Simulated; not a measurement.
Reading a saddle point

A first-order saddle point of C₂H₇AlO₂, closed shell, PBE0-D4/def2-TZVP, with one imaginary mode of 800i cm⁻¹:

```xyz
12
angstrom
Al -0.2015 -0.1728 -0.1099
O 1.6409 -0.1515 -0.5884
O -0.9574 1.0695 -1.0192
C -0.0600 1.8026 -0.1054
H 1.3400 0.8616 -0.2487
C -0.8028 -1.7858 0.7648
H 1.9012 -0.1459 -1.5162
H 0.5317 2.5447 -0.6562
H -0.6151 2.3360 0.6721
H -0.1301 -2.0798 1.5737
H -0.8412 -2.6167 0.0536
H -1.8056 -1.6622 1.1800
```

Program: an electronic-structure code. Basis: def2-TZVPP and def2-QZVPP. Cores are frozen in the correlated methods. Extrapolation: Hartree–Fock as exp(−7.88 √X), correlation as X^−2.97.

Problem. Which contacts change along the imaginary mode, and what lies on either side? (Judge from chemistry; the calculation decides.)

Solution. The calculation gives: The step is C₂H₇AlO₂ ([CH3][O][Al]([CH3])[OH]) → C₂H₅AlO ([CH3][Al]1[CH2][O]1) + H₂O (still joined by a long Al–O bond), with the molecules in contact on both sides. Shortening one way: Al1–C4, O2–H5; lengthening the same way: Al1–O2, C4–H5.
```csv
pair,one side (Å),saddle (Å),other side (Å)
Al1–C4,2.87,1.98,1.90
O2–H5,3.24,1.11,0.96
Al1–O2,1.70,1.90,1.97
C4–H5,1.10,1.69,3.22
```

Problem. Which side is lower, and how far does the saddle lie above each? (To be estimated.)

Solution. By the calculation: The side with Al1–O2, C4–H5 short is lower by 62.53 kcal/mol; the saddle lies 71.91 kcal/mol above it and 9.38 kcal/mol above the other (CCSD(T) at an estimated basis limit (MP2 extrapolated from triple and quadruple zeta, plus CCSD(T) − MP2 in triple zeta); electronic energies).

No T1 diagnostic of these runs exceeds 0.014.

Labels in which every atom is bracketed show which atoms are joined, not bond orders.

For scale, one of the runs: CCSD(T)/def2-TZVPP, 264 basis functions, launched by `dft run in.yaml --threads 8 --pin off --events-out ev --progress --plain --max-ram 19148MiB`. Time: 24 s of wall clock on 8 CPU threads of an Intel Xeon 6975P-C; the host was shared. Peak host memory: 7.1 GiB.
